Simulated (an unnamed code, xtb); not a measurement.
One start relaxed at several levels (xtb for GFN2-xTB, else the unnamed code in def2-TZVP with def2 ECPs; the unnamed code runs unrestricted): [WF5(OH)]+, ligands placed rigidly round W1: trigonal prismatic.

```xyz
8

W     -0.1474     0.2842     0.1236
F      0.1521     2.0951     0.0184
F     -0.8881     0.7769     1.7583
F      1.4224     0.3578     1.1214
F     -0.5990     0.5178    -1.6673
F     -1.6431    -0.8230     0.0746
O      0.6465    -1.2026    -0.5449
H      1.0565    -2.0063    -0.8842
```
Charge +1, spin multiplicity 2.

The start has about Cs symmetry, which a relaxation tends to keep; saddle points are then followed down their imaginary modes, and whether a run stops on one can hang on numerical noise. Bonds are judged by distance (1.2 times the sum of covalent radii, 1.32 for bridging hydrogen, 1.5 where pieces are held stiffly; atoms across a flat four-ring of two O, N, S or halogen bridges, and doubly bridged s-block atoms, are not joined).

The multiplicity alone is fixed; the levels may sit in different spatial states.

| level | first stationary point | lowering from it (kcal/mol) | final structure | point group | F–W bonds (Å) | O–W bonds (Å) | O–H bonds (Å) | lowest mode (cm⁻¹) | rough cost (core-s, shared machine) |
|---|---|---|---|---|---|---|---|---|---|
| GFN2-xTB | first-order saddle, 44i cm⁻¹ | 3.7 | same bonds, octahedral, trans F/F, F/F, F/O | C2v | 1.838 to 1.849 | 1.900 | 0.983 | 53 | - |
| PBE | minimum | 0.0 | same bonds, six-coordinate with largest angles of 180° and 168°, trans F/F, F/F, F/O | Cs | 1.802 to 1.838 | 2.216 | 0.997 | 102 | 800 |
| PBE0 | minimum | 0.0 | same bonds, six-coordinate with largest angles of 180° and 165°, trans F/F, F/F, F/O | Cs | 1.777 to 1.814 | 2.234 | 0.985 | 111 | 1000 |

Spin–orbit coupling is left out, which matters for heavy atoms. The multiplicity was held at 2; other spin states were not compared, and one may lie lower.
GFN2-xTB: This xTB method has no spin polarisation; the multiplicity only sets the occupations.
PBE, PBE0: At the end point <S²> = 0.75.
